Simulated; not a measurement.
## Nudged elastic band run: BCl₂H₃N

Input:

```yaml
crystal:
  periodic: [false, false, false]
  atoms:
    - { symbol: B, position_ang: [-0.057623, 0.034174, -0.299023] }
    - { symbol: Cl, position_ang: [0.045223, -0.253133, 1.447525] }
    - { symbol: Cl, position_ang: [1.424945, 0.358639, -1.215858] }
    - { symbol: "N", position_ang: [-1.279649, 0.00147, -0.939738] }
    - { symbol: H, position_ang: [-2.131573, -0.18524, -0.458745] }
    - { symbol: H, position_ang: [-1.376784, 0.162849, -1.917833] }
    - { symbol: H, position_ang: [0.041363, -0.118762, 5.488671] }
magnetization:
  spin_polarized: true
  initial_magnetization: 1
basis:
  gaussian: { orbitals: "6-31G*" }
hamiltonian:
  xc: hf
neb:
  order_check: false
  images: 7
  f_tol: 0.05
  max_iterations: 60
  final_atoms:
    - { symbol: B, position_ang: [0.20258569, -0.44607571, -0.91280078] }
    - { symbol: Cl, position_ang: [-0.91357046, -0.49039164, 3.70722749] }
    - { symbol: Cl, position_ang: [1.54193435, 0.55904202, -1.49685361] }
    - { symbol: "N", position_ang: [-1.10795928, -0.02125615, -0.91809045] }
    - { symbol: H, position_ang: [-1.84934657, -0.58860337, -0.57176487] }
    - { symbol: H, position_ang: [-1.39688457, 0.87483453, -1.25022743] }
    - { symbol: H, position_ang: [0.18914284, 0.11244731, 3.54750865] }
  initial_path:
    images:
      - { positions_ang: [[-0.057623, 0.034174, -0.299023], [0.045223, -0.253133, 1.447525], [1.424945, 0.358639, -1.215858], [-1.279649, 0.00147, -0.939738], [-2.131573, -0.18524, -0.458745], [-1.376784, 0.162849, -1.917833], [0.041363, -0.118762, 5.488671]] }
      - { positions_ang: [[-0.04324169, 0.02788364, -0.22427234], [0.03399855, -0.19288434, 1.61311214], [1.47130576, 0.27863464, -1.14441678], [-1.29534842, 0.00107154, -0.89852396], [-2.09892803, -0.34538766, -0.51516431], [-1.4330714, 0.32697034, -1.78718641], [0.03118724, -0.09629116, 5.06145066]] }
      - { positions_ang: [[-0.02886038, 0.02159327, -0.14952168], [0.02277409, -0.13263568, 1.77869929], [1.51766653, 0.19863029, -1.07297557], [-1.31104783, 0.00067308, -0.85730991], [-2.06628307, -0.50553533, -0.57158363], [-1.48935881, 0.49109168, -1.65653982], [0.02101147, -0.07382032, 4.63423032]] }
      - { positions_ang: [[-0.01447908, 0.01530291, -0.07477103], [0.01154964, -0.07238701, 1.94428643], [1.56402729, 0.11862593, -1.00153435], [-1.32674725, 0.00027462, -0.81609587], [-2.0336381, -0.66568299, -0.62800294], [-1.54564621, 0.65521302, -1.52589323], [0.01083571, -0.05134947, 4.20700998]] }
      - { positions_ang: [[-9.777e-05, 0.00901254, -2.037e-05], [0.00032519, -0.01213835, 2.10987358], [1.61038805, 0.03862157, -0.93009314], [-1.34244666, -0.00012384, -0.77488182], [-2.00099313, -0.82583065, -0.68442225], [-1.60193362, 0.81933436, -1.39524664], [0.00065994, -0.02887863, 3.77978964]] }
      - { positions_ang: [[0.0505731, -0.10475952, -0.22821547], [-0.22814873, -0.13170167, 2.50921206], [1.59327463, 0.16872669, -1.07178326], [-1.28382482, -0.00540692, -0.81068398], [-1.96308149, -0.76652383, -0.65625791], [-1.55067136, 0.8332094, -1.35899184], [0.04778067, 0.00645285, 3.72171939]] }
      - { positions_ang: [[0.10124396, -0.21853158, -0.45641057], [-0.45662264, -0.25126499, 2.90855053], [1.5761612, 0.2988318, -1.21347337], [-1.22520297, -0.01069, -0.84648614], [-1.92516985, -0.70721701, -0.62809356], [-1.49940909, 0.84708444, -1.32273704], [0.09490139, 0.04178434, 3.66364915]] }
      - { positions_ang: [[0.15191483, -0.33230365, -0.68460568], [-0.68509655, -0.37082832, 3.30788901], [1.55904777, 0.42893691, -1.35516349], [-1.16658113, -0.01597307, -0.88228829], [-1.88725821, -0.64791019, -0.59992922], [-1.44814683, 0.86095949, -1.28648223], [0.14202212, 0.07711583, 3.6055789]] }
      - { positions_ang: [[0.20258569, -0.44607571, -0.91280078], [-0.91357046, -0.49039164, 3.70722749], [1.54193435, 0.55904202, -1.49685361], [-1.10795928, -0.02125615, -0.91809045], [-1.84934657, -0.58860337, -0.57176487], [-1.39688457, 0.87483453, -1.25022743], [0.18914284, 0.11244731, 3.54750865]] }
```

Launched with:

```bash
$ dft run input.yaml --threads 1 --pin off --max-ram 2048MiB --backend cpu --events-out ev --progress --plain --runs-dir out
```

Output, in part (warnings, iteration lines, the closing report on the highest movable image, with atoms numbered from 0):

```
NEB end point (image 0): max|allowed force component| = 1.597e-2 eV/Å (the criterion of neb.relax_end_points is 1.000e-2)
NEB end point (image 8): max|allowed force component| = 1.136e-2 eV/Å (the criterion of neb.relax_end_points is 1.000e-2)
NEB iter   1: max|band force component| = 1.909e1 eV/Å  barrier→ = 3.9363 eV  barrier← = 3.0714 eV  Δτ_max = 0.2000 Å  (450 SCF iters)
NEB iter   2: max|band force component| = 5.549e0 eV/Å  barrier→ = 2.4795 eV  barrier← = 1.6145 eV  Δτ_max = 0.2000 Å  (281 SCF iters)
NEB iter   3: max|band force component| = 2.752e0 eV/Å  barrier→ = 2.5627 eV  barrier← = 1.6978 eV  Δτ_max = 0.2000 Å  (265 SCF iters)
NEB iter   4: max|band force component| = 2.397e0 eV/Å  barrier→ = 2.6725 eV  barrier← = 1.8076 eV  Δτ_max = 0.2000 Å  (263 SCF iters)
NEB iter   5: max|band force component| = 3.997e0 eV/Å  barrier→ = 1.7932 eV  barrier← = 0.9282 eV  Δτ_max = 0.0994 Å  (259 SCF iters)
NEB iter   6: max|band force component| = 2.288e0 eV/Å  barrier→ = 1.3859 eV  barrier← = 0.5209 eV  Δτ_max = 0.2000 Å  (258 SCF iters)
NEB iter   7: max|band force component| = 5.893e0 eV/Å  barrier→ = 1.9964 eV  barrier← = 1.1315 eV  Δτ_max = 0.0979 Å  (260 SCF iters)
NEB iter   8: max|band force component| = 1.413e0 eV/Å  barrier→ = 2.3681 eV  barrier← = 1.5032 eV  Δτ_max = 0.2000 Å  (244 SCF iters)
NEB iter   9: max|band force component| = 8.363e-1 eV/Å  barrier→ = 2.5066 eV  barrier← = 1.6417 eV  Δτ_max = 0.1975 Å  (256 SCF iters)
NEB iter  10: max|band force component| = 1.623e0 eV/Å  barrier→ = 2.0812 eV  barrier← = 1.2162 eV  Δτ_max = 0.0977 Å  (255 SCF iters)
NEB iter  11: max|band force component| = 8.902e-1 eV/Å  barrier→ = 1.8115 eV  barrier← = 0.9466 eV  Δτ_max = 0.0393 Å  (247 SCF iters)
NEB iter  12: max|band force component| = 6.819e-1 eV/Å  barrier→ = 1.7080 eV  barrier← = 0.8431 eV  Δτ_max = 0.0197 Å  (251 SCF iters)
NEB iter  13: max|band force component| = 5.486e-1 eV/Å  barrier→ = 1.6896 eV  barrier← = 0.8247 eV  Δτ_max = 0.0394 Å  (226 SCF iters)
NEB iter  14: max|band force component| = 1.160e0 eV/Å  barrier→ = 1.6309 eV  barrier← = 0.7659 eV  CI = image 3  Δτ_max = 0.0793 Å  (242 SCF iters)
NEB iter  15: max|band force component| = 1.289e0 eV/Å  barrier→ = 1.7190 eV  barrier← = 0.8540 eV  CI = image 3  Δτ_max = 0.1615 Å  (245 SCF iters)
NEB iter  16: max|band force component| = 1.459e0 eV/Å  barrier→ = 1.8478 eV  barrier← = 0.9829 eV  CI = image 3  Δτ_max = 0.2000 Å  (245 SCF iters)
NEB iter  17: max|band force component| = 1.418e0 eV/Å  barrier→ = 2.1443 eV  barrier← = 1.2793 eV  CI = image 3  Δτ_max = 0.2000 Å  (245 SCF iters)
NEB iter  18: max|band force component| = 2.129e0 eV/Å  barrier→ = 2.2930 eV  barrier← = 1.4281 eV  CI = image 3  Δτ_max = 0.0988 Å  (256 SCF iters)
NEB iter  19: max|band force component| = 1.613e0 eV/Å  barrier→ = 2.2139 eV  barrier← = 1.3490 eV  CI = image 3  Δτ_max = 0.2000 Å  (250 SCF iters)
NEB iter  20: max|band force component| = 1.129e0 eV/Å  barrier→ = 2.0809 eV  barrier← = 1.2160 eV  CI = image 3  Δτ_max = 0.2000 Å  (237 SCF iters)
NEB iter  21: max|band force component| = 4.291e-1 eV/Å  barrier→ = 2.0118 eV  barrier← = 1.1468 eV  CI = image 3  Δτ_max = 0.2000 Å  (245 SCF iters)
NEB iter  22: max|band force component| = 5.727e-1 eV/Å  barrier→ = 1.9916 eV  barrier← = 1.1266 eV  CI = image 3  Δτ_max = 0.0998 Å  (247 SCF iters)
NEB iter  23: max|band force component| = 5.974e-1 eV/Å  barrier→ = 1.9897 eV  barrier← = 1.1248 eV  CI = image 3  Δτ_max = 0.0501 Å  (253 SCF iters)
NEB iter  24: max|band force component| = 1.394e-1 eV/Å  barrier→ = 1.9883 eV  barrier← = 1.1233 eV  CI = image 3  Δτ_max = 0.0986 Å  (246 SCF iters)
NEB iter  25: max|band force component| = 1.382e-1 eV/Å  barrier→ = 1.9880 eV  barrier← = 1.1231 eV  CI = image 3  Δτ_max = 0.0810 Å  (255 SCF iters)
NEB iter  26: max|band force component| = 1.089e-1 eV/Å  barrier→ = 1.9880 eV  barrier← = 1.1231 eV  CI = image 3  Δτ_max = 0.0977 Å  (229 SCF iters)
NEB iter  27: max|band force component| = 2.346e-1 eV/Å  barrier→ = 1.9878 eV  barrier← = 1.1229 eV  CI = image 3  Δτ_max = 0.0495 Å  (245 SCF iters)
NEB iter  28: max|band force component| = 3.503e-1 eV/Å  barrier→ = 1.9878 eV  barrier← = 1.1229 eV  CI = image 3  Δτ_max = 0.0248 Å  (237 SCF iters)
NEB iter  29: max|band force component| = 1.536e-1 eV/Å  barrier→ = 1.9878 eV  barrier← = 1.1229 eV  CI = image 3  Δτ_max = 0.0491 Å  (241 SCF iters)
NEB iter  30: max|band force component| = 5.693e-2 eV/Å  barrier→ = 1.9878 eV  barrier← = 1.1229 eV  CI = image 3  Δτ_max = 0.0994 Å  (229 SCF iters)
NEB iter  31: max|band force component| = 6.403e-2 eV/Å  barrier→ = 1.9878 eV  barrier← = 1.1229 eV  CI = image 3  Δτ_max = 0.0494 Å  (223 SCF iters)
NEB iter  32: max|band force component| = 5.865e-2 eV/Å  barrier→ = 1.9878 eV  barrier← = 1.1229 eV  CI = image 3  Δτ_max = 0.0494 Å  (225 SCF iters)
NEB iter  33: max|band force component| = 4.696e-2 eV/Å  barrier→ = 1.9878 eV  barrier← = 1.1229 eV  CI = image 3  Δτ_max = 0.0000 Å  (600 SCF iters)
Total energy: -27206.64175368 eV, -999.8256431235 hartree
Atom 0 at    -0.017456     0.106998    -0.085411 Å, force    -0.000436     0.000093     0.000506 eV/Å
Atom 1 at    -0.032813    -0.121932     2.102662 Å, force     0.000051    -0.000104    -0.000304 eV/Å
Atom 2 at     1.499828     0.414794    -0.916623 Å, force     0.000733     0.000101    -0.000409 eV/Å
Atom 3 at    -1.239383    -0.007822    -0.699453 Å, force    -0.000862    -0.000227     0.000115 eV/Å
Atom 4 at    -2.074178    -0.183140    -0.184496 Å, force     0.000054     0.000025     0.000009 eV/Å
Atom 5 at    -1.368139     0.075600    -1.685735 Å, force     0.000479     0.000064     0.000024 eV/Å
Atom 6 at    -0.101957    -0.284501     3.574055 Å, force    -0.000019     0.000048     0.000060 eV/Å
Dipole moment:    -0.589951    -0.055625    -0.294944 e Å
```

The forces met the threshold. Neighbouring images differ by up to 1.9 eV, so the band resolves the path poorly. A vibrational analysis at the climbing image gives one clearly imaginary mode, 1295i cm⁻¹: a first-order saddle point.

Final band (atoms are numbered from 1 in the order of the input):

```json
{"image": "0", "path coordinate (Å)": "0.00", "energy (kcal/mol)": "0.0", "B1–Cl2 (Å)": "1.77", "Cl2–H7 (Å)": "4.04"}
{"image": "1", "path coordinate (Å)": "0.81", "energy (kcal/mol)": "0.2", "B1–Cl2 (Å)": "1.77", "Cl2–H7 (Å)": "3.38"}
{"image": "2", "path coordinate (Å)": "1.61", "energy (kcal/mol)": "2.3", "B1–Cl2 (Å)": "1.77", "Cl2–H7 (Å)": "2.59"}
{"image": "3", "path coordinate (Å)": "2.42", "energy (kcal/mol)": "45.8", "B1–Cl2 (Å)": "2.20", "Cl2–H7 (Å)": "1.48"}
{"image": "4", "path coordinate (Å)": "3.43", "energy (kcal/mol)": "22.3", "B1–Cl2 (Å)": "3.16", "Cl2–H7 (Å)": "1.27"}
{"image": "5", "path coordinate (Å)": "4.43", "energy (kcal/mol)": "20.1", "B1–Cl2 (Å)": "3.93", "Cl2–H7 (Å)": "1.27"}
{"image": "6", "path coordinate (Å)": "5.44", "energy (kcal/mol)": "20.1", "B1–Cl2 (Å)": "4.17", "Cl2–H7 (Å)": "1.27"}
{"image": "7", "path coordinate (Å)": "6.44", "energy (kcal/mol)": "19.9", "B1–Cl2 (Å)": "4.55", "Cl2–H7 (Å)": "1.27"}
{"image": "8", "path coordinate (Å)": "7.45", "energy (kcal/mol)": "19.9", "B1–Cl2 (Å)": "4.75", "Cl2–H7 (Å)": "1.27"}
```

Run time: 5.1 min on 1 thread of Arm Neoverse V2, with other jobs on the host, peak memory 0.17 GiB.
